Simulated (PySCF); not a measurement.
Excitations are Tamm–Dancoff values on a coarser integration grid. The basis has no diffuse functions, so Rydberg states are missing or too high.

Cartesian coordinates (Å):
SMILES: C/C=C\N
```xyz
11

C     -1.3986    -0.2589     0.2555
C     -0.4335     0.6979    -0.3646
C      0.8942     0.5664    -0.3306
N      1.6050    -0.4217     0.3307
H     -2.3617    -0.2360    -0.2580
H     -1.0404    -1.2937     0.2123
H     -1.5918    -0.0318     1.3107
H     -0.8319     1.5770    -0.8564
H      1.5211     1.3149    -0.8044
H      2.4903    -0.6651    -0.0818
H      1.0734    -1.2352     0.5985
```
Charge 0, multiplicity 1.

Q: What is the computed S1 excitation (TDA), T1 excitation (TDA), total energy, dipole moment and brightest of the four lowest singlets (TDA) (PBE0-D4/def2-TZVP (PySCF))?

A: 
| Quantity | Value |
|---|---|
| S1 excitation (TDA) | 5.46 eV |
| T1 excitation (TDA) | 4.07 eV |
| total energy | -173.1228 Ha |
| dipole moment | 1.36 D |
| brightest of the four lowest singlets (TDA) | 7.05 eV |
